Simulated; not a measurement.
Nudged elastic band run: C2H5FOSi

Input file:

```yaml
crystal:
  periodic: [false, false, false]
  atoms:
    - { symbol: F, position_ang: [-1.781091, 0.600668, 1.765282] }
    - { symbol: Si, position_ang: [-0.406038, 0.921263, 0.95877] }
    - { symbol: C, position_ang: [-0.301435, -0.014314, -0.647275] }
    - { symbol: C, position_ang: [0.633168, -1.150793, -0.710364] }
    - { symbol: O, position_ang: [1.040838, 0.122445, -1.131119] }
    - { symbol: H, position_ang: [-0.366979, 2.399193, 0.699139] }
    - { symbol: H, position_ang: [0.762827, 0.464442, 1.784178] }
    - { symbol: H, position_ang: [-1.091274, 0.042839, -1.426961] }
    - { symbol: H, position_ang: [0.497411, -1.903921, -1.5137] }
    - { symbol: H, position_ang: [1.095773, -1.533021, 0.225051] }
magnetization:
  spin_polarized: true
basis:
  gaussian: { orbitals: def2-SVP }
hamiltonian:
  xc: lda
neb:
  order_check: false
  images: 1
  f_tol: 0.03
  max_iterations: 60
  climbing: true
  final_atoms:
    - { symbol: F, position_ang: [-1.81775844, 1.49840116, 1.41178818] }
    - { symbol: Si, position_ang: [-0.37514924, 0.77276409, 1.23665383] }
    - { symbol: C, position_ang: [-0.49106815, -0.59151435, 0.0178625] }
    - { symbol: C, position_ang: [0.68679333, -0.92431391, -0.7810444] }
    - { symbol: O, position_ang: [-0.09674991, 0.03568046, -1.54349814] }
    - { symbol: H, position_ang: [0.598922, 1.88442486, 0.90476954] }
    - { symbol: H, position_ang: [-0.01269791, 0.10540547, 2.5407402] }
    - { symbol: H, position_ang: [-0.88202356, -0.45526458, -1.88598962] }
    - { symbol: H, position_ang: [0.78355222, -1.92193938, -1.26786367] }
    - { symbol: H, position_ang: [1.68937966, -0.45484283, -0.63041741] }
  initial_path:
    images:
      - { positions_ang: [[-1.781091, 0.600668, 1.765282], [-0.406038, 0.921263, 0.95877], [-0.301435, -0.014314, -0.647275], [0.633168, -1.150793, -0.710364], [1.040838, 0.122445, -1.131119], [-0.366979, 2.399193, 0.699139], [0.762827, 0.464442, 1.784178], [-1.091274, 0.042839, -1.426961], [0.497411, -1.903921, -1.5137], [1.095773, -1.533021, 0.225051]] }
      - { positions_ang: [[-1.55580658, 0.26203629, 1.92246372], [-0.44402362, 0.93354378, 1.01521392], [-0.41204206, -0.01603087, -0.59886758], [0.53993014, -1.24023379, -0.69491694], [0.86643733, -0.03361022, -1.32223553], [-0.75458332, 2.38444555, 0.77582944], [0.86449157, 0.82832585, 1.76508182], [-0.2190944, 0.45825936, -1.76107202], [0.14272575, -2.03772825, -1.29024094], [1.0551652, -1.5902067, 0.1917451]] }
      - { positions_ang: [[-1.81775844, 1.49840116, 1.41178818], [-0.37514924, 0.77276409, 1.23665383], [-0.49106815, -0.59151435, 0.0178625], [0.68679333, -0.92431391, -0.7810444], [-0.09674991, 0.03568046, -1.54349814], [0.598922, 1.88442486, 0.90476954], [-0.01269791, 0.10540547, 2.5407402], [-0.88202356, -0.45526458, -1.88598962], [0.78355222, -1.92193938, -1.26786367], [1.68937966, -0.45484283, -0.63041741]] }
```

Run as:

```bash
$ dft run input.yaml --threads 2 --pin off --max-ram 3072MiB --backend cpu --events-out ev --progress --plain --runs-dir out
```

Output, in part (warnings, iteration lines, the closing report on the highest movable image, with atoms numbered from 0):

```
NEB end point (image 0): max|allowed force component| = 1.391e-2 eV/Å (the criterion of neb.relax_end_points is 1.000e-2)
NEB end point (image 2): max|allowed force component| = 1.539e-2 eV/Å (the criterion of neb.relax_end_points is 1.000e-2)
WARN: NEB: the barrier is in doubt: the path turns back at the climbing image. Check it with more images (neb.images), a lower neb.f_tol or relaxed end points
NEB iter   1: max|band force component| = 4.974e0 eV/Å  barrier→ = 3.3494 eV  barrier← = 0.3483 eV  Δτ_max = 0.1530 Å  (89 SCF iters)
NEB iter   2: max|band force component| = 4.460e0 eV/Å  barrier→ = 3.2573 eV  barrier← = 0.2561 eV  Δτ_max = 0.1529 Å  (37 SCF iters)
NEB iter   3: max|band force component| = 3.855e0 eV/Å  barrier→ = 3.4094 eV  barrier← = 0.4083 eV  Δτ_max = 0.1892 Å  (37 SCF iters)
NEB iter   4: max|band force component| = 2.802e0 eV/Å  barrier→ = 3.6940 eV  barrier← = 0.6929 eV  Δτ_max = 0.1915 Å  (38 SCF iters)
NEB iter   5: max|band force component| = 2.340e0 eV/Å  barrier→ = 3.6260 eV  barrier← = 0.6248 eV  Δτ_max = 0.1978 Å  (39 SCF iters)
NEB iter   6: max|band force component| = 1.616e0 eV/Å  barrier→ = 3.4229 eV  barrier← = 0.4217 eV  Δτ_max = 0.1306 Å  (38 SCF iters)
NEB iter   7: max|band force component| = 7.785e-1 eV/Å  barrier→ = 3.1980 eV  barrier← = 0.1968 eV  Δτ_max = 0.1130 Å  (35 SCF iters)
NEB iter   8: max|band force component| = 7.343e-1 eV/Å  barrier→ = 3.1270 eV  barrier← = 0.1259 eV  Δτ_max = 0.0325 Å  (32 SCF iters)
NEB iter   9: max|band force component| = 1.608e-1 eV/Å  barrier→ = 3.1094 eV  barrier← = 0.1082 eV  CI = image 1  Δτ_max = 0.0541 Å  (34 SCF iters)
NEB iter  10: max|band force component| = 8.467e-2 eV/Å  barrier→ = 3.1088 eV  barrier← = 0.1076 eV  CI = image 1  Δτ_max = 0.0202 Å  (32 SCF iters)
NEB iter  11: max|band force component| = 5.761e-2 eV/Å  barrier→ = 3.1078 eV  barrier← = 0.1067 eV  CI = image 1  Δτ_max = 0.0182 Å  (34 SCF iters)
NEB iter  12: max|band force component| = 5.219e-2 eV/Å  barrier→ = 3.1071 eV  barrier← = 0.1059 eV  CI = image 1  Δτ_max = 0.0368 Å  (34 SCF iters)
NEB iter  13: max|band force component| = 5.433e-2 eV/Å  barrier→ = 3.1065 eV  barrier← = 0.1053 eV  CI = image 1  Δτ_max = 0.0183 Å  (32 SCF iters)
NEB iter  14: max|band force component| = 4.146e-2 eV/Å  barrier→ = 3.1058 eV  barrier← = 0.1046 eV  CI = image 1  Δτ_max = 0.0183 Å  (34 SCF iters)
NEB iter  15: max|band force component| = 5.219e-2 eV/Å  barrier→ = 3.1048 eV  barrier← = 0.1037 eV  CI = image 1  Δτ_max = 0.0183 Å  (34 SCF iters)
NEB iter  16: max|band force component| = 4.666e-2 eV/Å  barrier→ = 3.1040 eV  barrier← = 0.1028 eV  CI = image 1  Δτ_max = 0.0092 Å  (32 SCF iters)
NEB iter  17: max|band force component| = 5.412e-2 eV/Å  barrier→ = 3.1033 eV  barrier← = 0.1021 eV  CI = image 1  Δτ_max = 0.0183 Å  (34 SCF iters)
NEB iter  18: max|band force component| = 5.626e-2 eV/Å  barrier→ = 3.1019 eV  barrier← = 0.1007 eV  CI = image 1  Δτ_max = 0.0341 Å  (32 SCF iters)
NEB iter  19: max|band force component| = 1.067e-1 eV/Å  barrier→ = 3.0989 eV  barrier← = 0.0977 eV  CI = image 1  Δτ_max = 0.0257 Å  (32 SCF iters)
NEB iter  20: max|band force component| = 1.247e-1 eV/Å  barrier→ = 3.0964 eV  barrier← = 0.0952 eV  CI = image 1  Δτ_max = 0.0291 Å  (32 SCF iters)
NEB iter  21: max|band force component| = 1.414e-1 eV/Å  barrier→ = 3.0931 eV  barrier← = 0.0919 eV  CI = image 1  Δτ_max = 0.0366 Å  (32 SCF iters)
NEB iter  22: max|band force component| = 1.694e-1 eV/Å  barrier→ = 3.0877 eV  barrier← = 0.0865 eV  CI = image 1  Δτ_max = 0.0730 Å  (33 SCF iters)
NEB iter  23: max|band force component| = 2.802e-1 eV/Å  barrier→ = 3.0740 eV  barrier← = 0.0728 eV  CI = image 1  Δτ_max = 0.1464 Å  (33 SCF iters)
NEB iter  24: max|band force component| = 5.556e-1 eV/Å  barrier→ = 3.0459 eV  barrier← = 0.0447 eV  CI = image 1  Δτ_max = 0.0733 Å  (32 SCF iters)
NEB iter  25: max|band force component| = 6.815e-1 eV/Å  barrier→ = 3.0426 eV  barrier← = 0.0414 eV  CI = image 1  Δτ_max = 0.0539 Å  (33 SCF iters)
NEB iter  26: max|band force component| = 6.872e-1 eV/Å  barrier→ = 3.0382 eV  barrier← = 0.0370 eV  CI = image 1  Δτ_max = 0.0503 Å  (33 SCF iters)
NEB iter  27: max|band force component| = 5.926e-1 eV/Å  barrier→ = 3.0291 eV  barrier← = 0.0279 eV  CI = image 1  Δτ_max = 0.1462 Å  (31 SCF iters)
NEB iter  28: max|band force component| = 2.810e-1 eV/Å  barrier→ = 3.0086 eV  barrier← = 0.0074 eV  CI = image 1  Δτ_max = 0.1771 Å  (32 SCF iters)
NEB iter  29: max|band force component| = 2.996e-1 eV/Å  barrier→ = 3.0067 eV  barrier← = 0.0055 eV  CI = image 1  Δτ_max = 0.0866 Å  (37 SCF iters)
NEB iter  30: max|band force component| = 4.089e-1 eV/Å  barrier→ = 3.0157 eV  barrier← = 0.0145 eV  CI = image 1  Δτ_max = 0.0428 Å  (33 SCF iters)
NEB iter  31: max|band force component| = 2.034e-1 eV/Å  barrier→ = 3.0137 eV  barrier← = 0.0125 eV  CI = image 1  Δτ_max = 0.0432 Å  (34 SCF iters)
NEB iter  32: max|band force component| = 8.176e-2 eV/Å  barrier→ = 3.0084 eV  barrier← = 0.0072 eV  CI = image 1  Δτ_max = 0.0650 Å  (32 SCF iters)
NEB iter  33: max|band force component| = 5.680e-1 eV/Å  barrier→ = 3.0140 eV  barrier← = 0.0129 eV  CI = image 1  Δτ_max = 0.0190 Å  (32 SCF iters)
NEB iter  34: max|band force component| = 4.025e-2 eV/Å  barrier→ = 3.0065 eV  barrier← = 0.0054 eV  CI = image 1  Δτ_max = 0.0121 Å  (34 SCF iters)
NEB iter  35: max|band force component| = 1.203e-2 eV/Å  barrier→ = 3.0064 eV  barrier← = 0.0052 eV  CI = image 1  Δτ_max = 0.0000 Å  (65 SCF iters)
Total energy: -14702.58654426 eV, -540.3100897305 hartree
Atom 0 at    -1.804735     1.561149     1.258710 Å, force    -0.004015     0.002050     0.000296 eV/Å
Atom 1 at    -0.401427     0.748421     1.203091 Å, force     0.002277     0.002425     0.004141 eV/Å
Atom 2 at    -0.499435    -0.615407    -0.030321 Å, force     0.010170     0.007752    -0.010165 eV/Å
Atom 3 at     0.712685    -0.911607    -0.802585 Å, force    -0.003591     0.004598    -0.001203 eV/Å
Atom 4 at    -0.016826     0.052067    -1.590868 Å, force    -0.011650    -0.011762     0.013305 eV/Å
Atom 5 at     0.675050     1.768498     0.907637 Å, force     0.000196    -0.001111    -0.004302 eV/Å
Atom 6 at    -0.181523     0.087596     2.540971 Å, force    -0.000818    -0.005223    -0.002315 eV/Å
Atom 7 at    -0.938078    -0.401225    -1.633152 Å, force     0.005860     0.004439    -0.002569 eV/Å
Atom 8 at     0.845041    -1.903090    -1.289106 Å, force     0.001576    -0.001382     0.001403 eV/Å
Atom 9 at     1.692447    -0.437603    -0.561375 Å, force    -0.000004    -0.001786     0.001408 eV/Å
Dipole moment:     0.459226    -0.276460    -0.312441 e Å
```

The run converged. Neighbouring images differ by up to 3.0 eV, so the band resolves the path poorly. The top lies less than 8 meV above the higher end, about what the thresholds resolve: that end is a shoulder or a very shallow well. Another band between the same ends (7 images) ends at a top of the same energy, where a vibrational analysis finds 1 clearly imaginary mode. So few images can step over the top or miss a turn of the path. The orbitals stay closed-shell, which can raise the energy where a bond breaks towards radicals; this wasn't checked here.

Final band (atoms are numbered from 1 in the order of the input):

| image | path coordinate (Å) | energy (eV) | C3–H8 (Å) | O5–H8 (Å) |
| --- | --- | --- | --- | --- |
| 0 | 0.00 | 0.00 | 1.11 | 2.15 |
| 1 | 3.03 | 3.01 | 1.68 | 1.03 |
| 2 | 3.41 | 3.00 | 1.95 | 0.99 |

Run time: 48 s on 2 threads of Arm Neoverse V2, on a shared host, peak memory 0.15 GiB.
